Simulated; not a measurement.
`[GeH3][Se][GeH3]` + `CNC` → `CN[CH2][GeH3]` + `[GeH3][SeH]`  (formal exchange of groups at a Ge–Se bond)

Gas-phase electronic energies from the program, PBE0-D4/def2-TZVP geometries. CBS: MP2 limit from def2 TZ/QZ plus the TZ coupled-cluster correction, frozen cores. For Ge, Se outer-core shells are correlated without core-valence functions, which leaves a few kJ/mol of doubt a bond. Scalar relativity is left out up to krypton. Each species was taken in one conformer, which may not be the lowest.

`[GeH3][Se][GeH3]`:

Cartesian coordinates in Å:
```
Ge -0.054 -1.674 -0.479
Se -1.619 0.030 -0.046
Ge -0.020 1.676 0.476
H 0.860 -1.266 -1.645
H -0.873 -2.918 -0.844
H 0.797 -1.936 0.774
H 0.900 1.918 -0.731
H 0.822 1.226 1.682
H -0.813 2.944 0.814
```

`CNC`:

Cartesian coordinates in Å:
```
C -1.078 -0.377 -0.396
N -0.136 -0.162 0.678
C 1.159 0.270 0.208
H -2.054 -0.646 0.012
H -0.738 -1.212 -1.016
H -1.208 0.495 -1.061
H -0.508 0.516 1.330
H 1.619 -0.530 -0.380
H 1.816 0.474 1.056
H 1.128 1.171 -0.430
```

`CN[CH2][GeH3]`:

Cartesian coordinates in Å:
```
C 0.850 -1.411 -1.227
N -0.177 -0.672 -0.525
C 0.355 0.346 0.354
Ge -1.096 1.288 1.284
H 1.440 -1.986 -0.508
H 1.547 -0.772 -1.794
H 0.389 -2.119 -1.919
H -0.818 -0.258 -1.189
H 0.974 -0.134 1.119
H 1.003 1.082 -0.154
H -1.813 0.346 2.264
H -2.115 1.790 0.242
H -0.539 2.500 2.053
```

`[GeH3][SeH]`:

Cartesian coordinates in Å:
```
Ge -0.074 -0.282 0.525
Se -0.637 0.485 -1.632
H 0.187 0.904 1.464
H -1.298 -1.078 0.992
H 1.166 -1.186 0.464
H 0.656 1.156 -1.814
```

```tsv
level	ΔE (kJ/mol)
SCS-MP2/def2-TZVPP	84.1
MP2/CBS(def2)	87.4
```

Question: What does CCSD(T)/CBS give? (Best estimate.)

Answer: the program gave: +83.1 kJ/mol. The listed levels differ from it by 1.0, 4.3 kJ/mol.

Largest T1 diagnostic among the species: 0.011.

In def2-TZVPP, CCSD(T) changes the Hartree–Fock value by −10.9 kJ/mol (the triples alone add −0.2 kJ/mol) and MP2 changes it by −6.6 kJ/mol.

CCSD(T)/CBS has its own doubt, a few kJ/mol and more with outer-core shells, so smaller differences from it don't rank the levels.

Wall-clock times of runs on species here (6 to 13 atoms): PBE0-D4/def2-TZVPP single point (4 runs), 1.8 to 4.1 s each; PBE0-D4/def2-TZVP relaxation (4 runs), 11 to 31 s each; PBE0-D4/def2-TZVP vibrational analysis (3 runs), 59 s to 2.4 min each; CCSD(T)/def2-TZVPP single point (4 runs), 26 s to 5.4 min each. They ran on 2 to 4 threads of various Arm Neoverse processors (where recorded). Some hosts were shared, and the program was a development build.
